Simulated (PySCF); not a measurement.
A geometry optimisation on TaCp2(SMe)2 (`C[S][Ta+2]12345678([S]C)(<-[cH]9[cH]->1[cH]->2[cH-]->3[cH]->49)<-[cH]1[cH]->5[cH]->6[cH-]->7[cH]->81`) [radical].

Method: PBE0-D3(BJ)/def2-SVP geometry optimisation, gas phase, def2 core potentials past Kr (PySCF 2.14.0). Start geometry: GFN1-xTB. The input is one job of a driver script: a line of settings, then coordinates in Å.

Command:
```bash
OMP_NUM_THREADS=1 python probes_run.py task.json out
```

Input:
```
{"job": {"xc": "PBE0", "basis": "def2-SVP", "d3": "d3bj", "grid": 1, "maxiter": 40, "shake": 0.03, "kind": "geom"}, "charge": 0, "multiplicity": 2}
Ta    -0.105810     0.208680     0.216460
C     -0.598110    -0.740240     2.319040
C     -1.889170    -0.424500     1.731200
C     -1.810810     0.998500     1.617720
C     -0.710470     1.528710     2.054200
C      0.109720     0.493020     2.510260
H     -0.206100    -1.718010     2.606380
H     -2.572500    -1.105080     1.513790
H     -2.781590     1.561980     1.346570
H     -0.490550     2.596060     2.218860
H      1.067260     0.567490     3.006740
C     -1.097820    -0.720540    -1.633290
C     -0.002520    -0.081550    -2.127720
C     -0.104260     1.288670    -1.939300
C     -1.342070     1.514920    -1.422280
C     -1.993150     0.351760    -1.230950
H     -1.364640    -1.737070    -1.747940
H      0.900970    -0.607660    -2.516960
H      0.658440     2.004190    -2.259300
H     -1.829550     2.547600    -1.234330
H     -3.067920     0.181990    -0.966670
S      1.856160     1.584300     0.412970
C      3.121340     1.187160    -0.817080
H      3.204490     0.077090    -0.778790
H      4.082410     1.577480    -0.426130
H      2.828190     1.536330    -1.759180
S      1.505780    -1.518560     0.284300
C      0.752010    -3.027040    -0.147790
H      1.365880    -3.860290     0.204520
H      0.636650    -3.140290    -1.305600
H     -0.283660    -3.135860     0.263760
```

Question: Give the output.

Answer: 
```
step   0  E = -1318.95037831  max force = 0.180381
step   1  E = -1319.01571707  max force = 0.022434
step   2  E = -1319.02048460  max force = 0.011587
step   3  E = -1319.02250384  max force = 0.010102
step   4  E = -1319.02305783  max force = 0.006389
step   5  E = -1319.02327632  max force = 0.004059
step   6  E = -1319.02337242  max force = 0.002861
step   7  E = -1319.02345696  max force = 0.001842
step   8  E = -1319.02351755  max force = 0.001604
step   9  E = -1319.02355699  max force = 0.000880
step  10  E = -1319.02357982  max force = 0.000632
step  11  E = -1319.02359531  max force = 0.000983
step  12  E = -1319.02360523  max force = 0.001099
step  13  E = -1319.02361034  max force = 0.000844
step  14  E = -1319.02361262  max force = 0.001004
step  15  E = -1319.02362204  max force = 0.000935
step  16  E = -1319.02363472  max force = 0.000721
step  17  E = -1319.02364192  max force = 0.000539
step  18  E = -1319.02364826  max force = 0.000382
optimisation converged
```

Energies in Eh; «max force» is the largest Cartesian gradient component in Eh/bohr.

Question: Give the first gradient maximum in eV/Å.

Answer: With 1 Eh/bohr = 51.422 eV/Å, 9.276 eV/Å.

Main results: final energy -1319.02365 Eh after 18 steps; dipole 4.23 D.

Question: How long does this job take on an Intel Xeon 6975P-C with one thread, no GPU, on a shared host? And the peak memory of the process?

Answer: About 43 min, with 2.5 GiB resident at the peak, the Python interpreter and its libraries included.
Labels such as C1 count atoms from 1, the log's own numbers from 0.
